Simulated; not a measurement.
Reactions of CH₆F₂O₂Si₂, SMILES `CO[SiH](F)O[SiH2]F`.

Computed with an electronic-structure code on PBE0-D4/def2-TZVP structures; ΔE is electronic, products minus reactants. CCSD(T)/CBS is the MP2 limit (def2-TZVPP, def2-QZVPP) plus CCSD(T) − MP2 in def2-TZVPP, frozen cores. This one scheme is used for every species. DFT in def2-TZVPP. Elements past krypton have def2 core potentials. For Sn, Zr outer-core shells are correlated without core-valence functions, which leaves a few kJ/mol of doubt a bond. Each species was taken in one conformer, which may not be the lowest.

```tsv
reaction	ωB97M-V (eV)	HF/CBS(def2) (eV)
`CO[SiH](F)O[SiH2]F` + H₂S → `CO[SiH](F)S` + `O[SiH2]F`	0.75	1.00
`CO[SiH](F)O[SiH2]F` + `[CH3][SnH2][CH3]` → `[CH3][SnH2][SiH2]F` + `CO[SiH](F)OC`	1.99	2.11
`CO[SiH](F)O[SiH2]F` + `N[SiH2][SiH3]` → `F[SiH2]N[SiH2][SiH3]` + `CO[SiH](O)F`	0.47	0.64
`CO[SiH](F)O[SiH2]F` + `FC([SiH3])Cl` → `F[SiH2]C(F)Cl` + `CO[SiH](F)O[SiH3]`	0.25	0.22
`CO[SiH](F)O[SiH2]F` + `SS` → `F[SiH2]SS` + `CO[SiH](O)F`	0.65	1.00
`CO[SiH](F)O[SiH2]F` + `O[SiH2]F` → `F[SiH2]O[SiH2]F` + `CO[SiH](O)F`	0.01	-0.03
`CO[SiH](F)O[SiH2]F` + `N=C(N)S` → `N=C(S)N[SiH2]F` + `CO[SiH](O)F`	0.60	0.78
`CO[SiH](F)O[SiH2]F` + `BC(=C)S` → `BC(=C)S[SiH2]F` + `CO[SiH](O)F`	0.68	0.99
`CO[SiH](F)O[SiH2]F` + `[OH][Al]([F])[F]` → `O[SiH](F)O[SiH2]F` + `C[O][Al]([F])[F]`	0.05	0.00
`CO[SiH](F)O[SiH2]F` + `[SH][Zr]([SH])([SH])[Cl]` → `CO[SiH](F)O[SiH2]Cl` + `[F][Zr]([SH])([SH])[SH]`	0.26	0.41
```

Problem. Give the CCSD(T)/CBS values in the same order. (Estimate.)

Solution. The calculation gave: 0.78, 2.06, 0.48, 0.26, 0.67, 0.01, 0.60, 0.71, 0.06, 0.37 eV.

Largest T1 diagnostic: 0.018, for `[F][Zr]([SH])([SH])[SH]`.

Wall-clock times of runs on species here (3 to 13 atoms): PBE0-D4/def2-TZVPP single point (26 runs), 0.25 to 11 s each on 2 to 4 threads, plus one NVIDIA H100 GPU for 4 of the runs; PBE0-D4/def2-TZVP vibrational analysis (17 runs), 2.9 s to 2.6 min each on 2 to 4 threads, plus one NVIDIA H100 GPU for one of the runs. They ran on various AMD EPYC, Arm Neoverse and Intel Xeon processors (where recorded). Some hosts and some GPUs were shared with other jobs. The program was a development build.
